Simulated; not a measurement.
Values are calculated unless marked as measured or tabulated.
Exchange energies: the exact (Fock) value of the Kohn-Sham orbitals and density-functional approximations, as 100 (|E| - |E exact|)/|E exact|, negative where the magnitude is too small. Species: Mn [Ar] 3d5 4s2; Ba2+ [Xe]; Rg [Rn] 5f14 6d10 7s1; Lu2+ [Xe] 4f14 6s1. Level of theory: non-relativistic Kohn-Sham, r2SCAN, spin-polarised, spherical densities, point nucleus; meta-GGA in the generalised Kohn-Sham scheme (a radial shooting solver on a logarithmic mesh with Libxc functionals). Every spin shell is full or empty, so the densities are truly spherical. Functionals are evaluated on that one density, not self-consistently.

| functional | Mn | Ba2+ | Rg | Lu2+ |
|---|---|---|---|---|
| exact (hartree) | -50.9188 | -188.876 | -586.990 | -282.216 |
| LDA | -6.45 | -4.68 | -3.31 | -3.83 |
| PBEsol | -2.79 | -2.21 | -1.60 | -1.69 |
| RPBE | +0.10 | -0.27 | -0.27 | -0.01 |
| AM05 | -5.78 | -4.38 | -3.16 | -3.61 |
| SOGGA | -2.81 | -2.22 | -1.61 | -1.70 |
| TPSS | +0.24 | -0.35 | -0.53 | -0.19 |
| SCAN | +0.39 | +0.13 | -0.06 | +0.24 |
| MS2 | -0.03 | -0.63 | -0.71 | -0.46 |
| TASK | -2.74 | -2.20 | -1.62 | -1.80 |

Run times: 4 timed runs behind this took 0.24 to 0.53 s of wall time each, on one thread (processor not recorded).
